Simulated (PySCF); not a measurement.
**Deuteron quadrupole couplings in `CC[C@@H]1CC[Si@H]1P`**

C₅H₁₃PSi.
Structure used (GFN2-xTB), in Å, numbered top down from 1:
```
atom  x, y, z in Å
C1    -2.2924   -0.8275   -1.0898
C2    -0.8324   -1.1081   -0.7470
C3    -0.2535   -0.0600    0.1923
C4    -0.0802    1.3492   -0.4098
C5     1.2986    1.7261    0.1582
Si6    1.6272   -0.0992    0.6318
P7     2.3929   -0.5110    2.7023
H8    -2.6780   -1.5826   -1.7717
H9    -2.3927    0.1463   -1.5633
H10   -2.9034   -0.8346   -0.1894
H11   -0.2433   -1.1318   -1.6664
H12   -0.7556   -2.0934   -0.2806
H13   -0.8833   -0.0115    1.0855
H14   -0.8715    2.0474   -0.1388
H15   -0.0358    1.2868   -1.4965
H16    1.2175    2.3939    1.0141
H17    1.9591    2.1995   -0.5625
H18    2.4514   -0.8551   -0.3232
H19    2.0532   -1.8510    2.6699
H20    1.2171   -0.1727    3.3481
```

Level: PBE0/pcSseg-1 (PySCF, non-relativistic); Q(2H) = 0.00286 b; rigid geometry, the same for H and D, with no vibrational averaging.

Task: Rank these positions by the coupling χzz of a deuteron there, largest first.
A. H9 (methyl hydrogen)
B. H19 (P–H hydrogen)
C. H18 (Si–H hydrogen)
D. H13 (methine hydrogen)
E. H17 (methylene hydrogen)

Result: E (219 kHz), A (212 kHz), D (207 kHz), B (145 kHz), C (106 kHz).

Task: What are Vzz, η and χzz (234.96 MHz × Q × Vzz) at all hydrogens?

Result: 
```tsv
atom	bonded to	bond length (Å)	Vzz (au)	η	χzz (kHz)
H8	C1	1.088	0.3160	0.01	212
H9	C1	1.087	0.3158	0.02	212
H10	C1	1.088	0.3148	0.02	212
H11	C2	1.092	0.3040	0.02	204
H12	C2	1.093	0.3043	0.02	204
H13	C3	1.094	0.3073	0.04	207
H14	C4	1.089	0.3125	0.00	210
H15	C4	1.089	0.3096	0.00	208
H16	C5	1.089	0.3204	0.03	215
H17	C5	1.086	0.3254	0.04	219
H18	Si6	1.471	0.1583	0.02	106
H19	P7	1.383	0.2162	0.07	145
H20	P7	1.383	0.2150	0.07	145
```

Task: Average by the element that carries the hydrogen.

Result: on C: 210 kHz over 10 positions, mean bond length 1.090 Å; on Si: 106 kHz over 1 position, mean bond length 1.471 Å; on P: 145 kHz over 2 positions, mean bond length 1.383 Å.

Task: A static deuteron (I = 1) shows a doublet split by (3/2)χ, (3/4)χ(1 + η) and (3/4)χ(1 − η) with the field along z, y and x of the gradient. What are these for H10?

Result: With |χ| = 211.6 kHz and η = 0.018: 317, 162 and 156 kHz, to first order and without motion.

Geometry: GFN2-xTB, one conformer, isolated molecule. GFN2-xTB bond lengths can be off by several hundredths of an ångström, more for odd bonds, and the gradients follow them. A larger basis could move these couplings by a tenth or more.

The run behind these numbers computed NMR shieldings as well. On one thread, Intel Xeon at 2.50 GHz (x86_64), shared host with 64 logical CPUs at a one-minute load of 62, this took 1.7 min wall, 87 s CPU and 0.89 GiB of memory at its peak.
